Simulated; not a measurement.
Input (RI-MP2/def2-TZVPPD):
A basis named .json is the Basis Set Exchange file of that set.

Input:
```yaml
crystal:
  periodic: [false, false, false]
  atoms:
    - {symbol: Mo, position_ang: [-0.00521122, -0.06773388, 0.41340247]}
    - {symbol: Cl, position_ang: [2.08198766, 0.05801538, -0.48871347]}
    - {symbol: Cl, position_ang: [-2.06911287, 0.10932713, -0.53263380]}
basis:
  gaussian:
    orbitals: def2-TZVPPD.json
    fitting: {mean_field: def2-universal-jkfit, correlation: def2-TZVPPD-RIFIT.json}
magnetization: {spin_polarized: true, initial_magnetization: 4}
correlation: {method: mp2, electrons: outside_noble_gas}
```

Output:

```
Functional definition: HF
integrals: 0.11 GiB planned
511 factors; integrals over basis functions are off by at most 1.4e0 eV
454 factors; integrals over basis functions are off by at most 1.3e0 eV
mean field: 0.47 GiB planned
mean field evaluation 1: about -26847.2253 eV, gradient 1.5e1 eV
mean field evaluation 2: about -26848.8562 eV, gradient 9.8e0 eV
mean field evaluation 4: about -26849.5615 eV, gradient 1.3e0 eV
mean field evaluation 8: about -26849.6087 eV, gradient 5.2e-4 eV
mean field evaluation 16: about -26849.1123 eV, gradient 5.7e0 eV
mean field evaluation 32: about -26848.8782 eV, gradient 1.7e-6 eV
mean field -26849.60869256 eV, -986.7049201332 hartree, gradient 1.1e-6 eV, S^2 6.027080; 10 other end points of the search recorded, 0 dependent functions left out
14 core orbitals not correlated
reference -26849.60869256 eV, -986.7049201332 hartree; 12, 8 occupied and 132, 136 virtual orbitals, 454 factors
second order -13.46726954 eV of doubles, -0.00000000 eV of singles
Total energy: -26863.07596210 eV, -987.1998331603 hartree
```

The spin state was set by rule; other spins were not relaxed.
